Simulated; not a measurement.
Reactions of `O=[CH][GeH3]`.

Isolated molecules relaxed with PBE0-D4/def2-TZVP; ΔE leaves out vibrations. CBS: MP2 limit from def2 TZ/QZ plus the TZ coupled-cluster correction, frozen cores. This one scheme is used for every species. Functionals use def2-TZVPP. For Ge outer-core shells are correlated without core-valence functions, which leaves a few kJ/mol of doubt a bond. Scalar relativity is left out up to krypton. Each species was taken in one conformer, which may not be the lowest.

```
                                                       reaction  r2SCAN-D4 (kJ/mol)  CCSD(T)/CBS(def2) (kJ/mol)
               `O=[CH][GeH3]` + `CNC` → `C[N](C)[GeH3]` + `C=O`                 -15                         -25
    `O=[CH][GeH3]` + `[CH3][AlH2]` → `[CH3][AlH][GeH3]` + `C=O`                 -55                         -58
                    `O=[CH][GeH3]` + H₂O → `[OH][GeH3]` + `C=O`                 -40                         -40
`O=[CH][GeH3]` + `NCC([SiH3])S` → `O=[CH][GeH2][SiH3]` + `NCCS`                 -30                         -25
   `O=[CH][GeH3]` + `OC[S][GeH3]` → `[GeH3][S][GeH3]` + `O=CCO`                -126                        -125
                `O=[CH][GeH3]` + `NCS` → `SC[NH][GeH3]` + `C=O`                 -31                         -37
                               `O=[CH][GeH3]` → `[CH3][Ge][OH]`                -140                        -153
                     `O=[CH][GeH3]` + `C=CS` → `C=CSC=O` + GeH₄                 -62                         -46
```

Largest T1 diagnostic: 0.016, for `C=CSC=O`.

Wall-clock times of runs on species here (3 to 14 atoms): PBE0-D4/def2-TZVPP single point (20 runs), 0.2 to 4.5 s each; PBE0-D4/def2-TZVP vibrational analysis (17 runs), 0.8 s to 4.2 min each. They ran on 2 to 4 threads of various AMD EPYC, Arm Neoverse and Intel Xeon processors (where recorded). Some hosts were shared with other jobs. The program was a development build.
